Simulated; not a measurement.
Results of a calculation; reference values are marked as such.
All-electron atom: Lu28+ in [Ar] 3d10 4s2 4p5.75 4d7.25 (fractional occupations, a model configuration). Level of theory: scalar-relativistic Kohn-Sham, r2SCAN, spin-polarised, spherical densities, finite nucleus; open shells are filled with parallel spins first (spin-orbit coupling, left out, can overturn this in heavy ions); meta-GGA in the generalised Kohn-Sham scheme; Fermi nuclear charge, rms radius 5.37 fm (a radial shooting solver on a logarithmic mesh with Libxc functionals).

X-ray form factor f0, the Fourier transform of the density (f0(0) = 43):

sin(theta)/lambda (1/angstrom)  f0 (electrons)
0.05                                    42.916
0.1                                     42.667
0.15                                    42.256
0.2                                     41.693
0.25                                    40.987
0.3                                     40.152
0.4                                     38.157
0.5                                     35.843
0.6                                     33.355
0.8                                     28.373
1                                       24.005
1.25                                    19.880
1.5                                     17.063
2                                       13.382

Run time: the run behind this needed 0.13 s (wall time) on one thread (processor not recorded).
